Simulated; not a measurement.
Xe21+, 33 electrons, occupied as [Ar] 3d10 4s2 4p3.

Calculated with a radial shooting solver on a logarithmic mesh with Libxc functionals: Dirac Kohn-Sham, PBE, spin-unpolarised, spherical densities, finite nucleus; open shells fill j = l - 1/2 first; Fermi nuclear charge, rms radius 4.7859 fm.

Energy parts (eV):
total: -197519.310
kinetic: 210187.271
electron-nucleus: -459811.268
Hartree: 56617.261
exchange-correlation: -4512.573

Orbitals (lengths in bohr, moments of r in powers of bohr; <r^-3> diverges for s and p1/2; r(max) is where P^2 peaks):
orbital,occ.,eigenvalue (eV),<r^4>,<r^-3>,<r^2>,r(max),small-component weight
1s1/2,2,-34958.96,2.434e-06,-,0.0009638,0.01715,3.96e-02
2s1/2,2,-5950.174,0.0004087,-,0.01539,0.09705,8.52e-03
2p1/2,2,-5629.469,0.0002600,-,0.01136,0.07434,8.55e-03
2p3/2,4,-5304.119,0.0003140,5582,0.01263,0.07922,8.10e-03
3s1/2,2,-1669.229,0.01662,-,0.1049,0.2776,2.59e-03
3p1/2,2,-1536.398,0.01559,-,0.09932,0.2638,2.54e-03
3p3/2,4,-1473.017,0.01792,1113,0.1068,0.2744,2.42e-03
3d3/2,4,-1241.525,0.01384,180.7,0.08799,0.2215,2.30e-03
3d5/2,6,-1227.923,0.01445,166.7,0.09010,0.2245,2.27e-03
4s1/2,2,-702.6811,0.3064,-,0.4686,0.6247,9.57e-04
4p1/2,2,-651.3980,0.3314,-,0.4836,0.6301,9.15e-04
4p3/2,1,-634.2610,0.3665,305.0,0.5092,0.6484,8.86e-04
4d3/2,0,-549.0846,0.4147,46.51,0.5318,0.6503,8.00e-04
4d5/2,0,-545.5925,0.4261,42.91,0.5394,0.6555,7.92e-04
5s1/2,0,-385.8429,2.800,-,1.446,1.161,4.84e-04

The highest occupied level is 4p3/2 at -634.26 eV. Summed over all electrons, <r^2> = 4.248 bohr^2, which gives a Langevin (diamagnetic) susceptibility term of -3.36 x 10^-6 cm^3/mol. For comparison, the ionisation energy in NIST's Atomic Spectra Database is 650 eV (theoretical). In exact Kohn-Sham theory the highest level is minus the ionisation energy, but local and semilocal functionals leave it too shallow, through self-interaction and a potential that decays too fast; potentials with the right tail come closer. The electron density at the nucleus is 2.72e+05 e/bohr^3. The density falls to 0.001 e/bohr^3 at r = 1.52 bohr.

Beside tabulated values, note that spin-unpolarised runs miss the spin-polarisation part of the exchange energy of open shells.

Timing: the run behind this took 0.11 s on one thread (processor not recorded).
